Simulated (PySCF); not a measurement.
Spectrum to structure. Method: TDDFT B3LYP/def2-SVPD, vertical, gas phase, core orbitals frozen in the response in PySCF 2.14.0, density-fitted response routines. Geometries: PBE0-D3(BJ)/def2-SVP, one conformer each. Relativistic effects are left out although some hold elements past zinc.

```
state  λ (nm)      f
   S1   190.7  0.021
   S2   182.5  0.017
   S3   179.4  0.083
   S4   172.8  0.030
   S5   169.6  0.086
   S6   162.5  0.066
```

Orbital energies (eV): HOMO-3 -9.08, HOMO-2 -8.89, HOMO-1 -7.86, HOMO -7.49, LUMO -0.12, LUMO+1 0.21, LUMO+2 0.62.

Question: Which candidate is it? All have the formula C4H9FGe.
A. `F[C@H]1C[CH2][GeH2][CH2]1`
B. `[GeH2]1[CH2][C@@H]([C@@H]1C)F`
C. `[CH3][Ge@H]1[CH2][C@@H](F)[CH2]1`

Answer: B. Its S1, at 6.50 eV, is the lowest among the candidates; the nearest of the others has S1 at 6.88 eV. S1 is HOMO→LUMO (79%), HOMO-1→LUMO (16%). Löwdin shares by element: HOMO carbon 49% or more, germanium 22% (atoms not listed hold the other 29%); LUMO germanium 35%, hydrogen 20% or more, carbon 11% or more (atoms not listed hold the other 34%). At the same level the other candidates give, for their lowest levels:
- `F[C@H]1C[CH2][GeH2][CH2]1`: 175 nm (f 0.001); 166 nm (f 0.045); 162 nm (f 0.095); 159 nm (f 0.010); 156 nm (f 0.121); HOMO -7.86, LUMO 0.13 eV
- `[CH3][Ge@H]1[CH2][C@@H](F)[CH2]1`: 180 nm (f 0.009); 175 nm (f 0.011); 174 nm (f 0.005); 171 nm (f 0.112); 168 nm (f 0.007); HOMO -7.62, LUMO 0.29 eV

Cost: 3 timed runs behind this (TDDFT B3LYP/def2-SVPD; inputs of 15 atoms) took 52 to 88 s of wall time each, on one thread (processor not recorded).
